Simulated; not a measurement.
One change: `OC[SiH](O)F` becomes `C[Te][SiH](O)F`.

PBE0-D4/def2-TZVP geometries, multiplicity 1. Each molecule was computed in one conformer, which needn't be the lowest.

Elements past krypton have def2 core potentials.  Spin–orbit coupling is left out; it splits and shifts lone-pair levels of the heavy atoms by tenths of an eV.

| property | `OC[SiH](O)F` |
| --- | --- |
| HOMO–LUMO gap (PBE0/def2-TZVPP) / eV | 8.05 |
| HOMO–LUMO gap (PBE/def2-TZVPP) / eV | 5.57 |
| HOMO–LUMO gap (B3LYP/def2-TZVPP) / eV | 7.50 |
| HOMO energy (ωB97M-V/def2-TZVPP) / eV | -10.11 |
| HOMO–LUMO gap (ωB97M-V/def2-TZVPP) / eV | 12.00 |
| LUMO energy (B3LYP/def2-TZVPP) / eV | -0.05 |

(1) What does the change do to each property? (An estimate is asked.)

## Answers

(1) The calculation gave: 
```json
{"property": "HOMO–LUMO gap (PBE0/def2-TZVPP) / eV", "`C[Te][SiH](O)F`": "5.56", "shift": "-2.49"}
{"property": "HOMO–LUMO gap (PBE/def2-TZVPP) / eV", "`C[Te][SiH](O)F`": "3.70", "shift": "-1.87"}
{"property": "HOMO–LUMO gap (B3LYP/def2-TZVPP) / eV", "`C[Te][SiH](O)F`": "5.11", "shift": "-2.39"}
{"property": "HOMO energy (ωB97M-V/def2-TZVPP) / eV", "`C[Te][SiH](O)F`": "-8.55", "shift": "1.56"}
{"property": "HOMO–LUMO gap (ωB97M-V/def2-TZVPP) / eV", "`C[Te][SiH](O)F`": "9.41", "shift": "-2.59"}
{"property": "LUMO energy (B3LYP/def2-TZVPP) / eV", "`C[Te][SiH](O)F`": "-1.13", "shift": "-1.08"}
```

With PBE0 the HOMO rises by 1.29 eV and the LUMO falls by 1.19 eV, so the gap narrows by about 2.48 eV. PBE moves the HOMO by 0.80 eV and ωB97M-V by 1.56 eV.

B3LYP here is the variant with VWN-RPA as its local correlation; programs differ in this.

Positive LUMOs are unbound, so they and the gaps depend on the basis.

Wall times of runs on species here (10 atoms): PBE0-D4/def2-TZVPP single point (2 runs), 2.7 to 3.1 s each; B97M-V/def2-TZVPP single point, 4 s; wB97M-V/def2-TZVPP single point (2 runs), 11 to 12 s each; PBE0-D4/def2-TZVP relaxation (2 runs), 44 to 52 s each; PBE0-D4/def2-TZVP vibrational analysis, 91 s. They ran on 4 threads of Arm Neoverse V1 or Arm Neoverse V2 (where recorded). Some hosts were shared with other jobs. The program was a development build.
